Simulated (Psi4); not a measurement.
Li2, charge +1, doublet, geometry from GFN2-xTB (such geometries of metal compounds can be far from the true shape) (a state made from the parent by changing its charge; the spin is typed, not shown lowest).

Psi4 was given this input:
```
memory 2 GB

molecule mol {
1 2
Li   -0.000000   -0.000000   -1.370322
Li    0.000000    0.000000    1.370322
}

set {
  basis 6-31g*
  reference uhf
}

energy('scf')
print_variables()
```

Give the nuclear repulsion energy at the level HF/6-31G* run with Psi4 1.11.

1.7378 Eh

Estimate the <S^2> that HF/6-31G* returns for this input.

0.750

Predict the total energy from HF/6-31G*.

-14.708915 Ha

Estimate the number of basis functions that HF/6-31G* returns for this input.

30

These values belong to the state on which the SCF converged, which isn't shown to be the lowest.
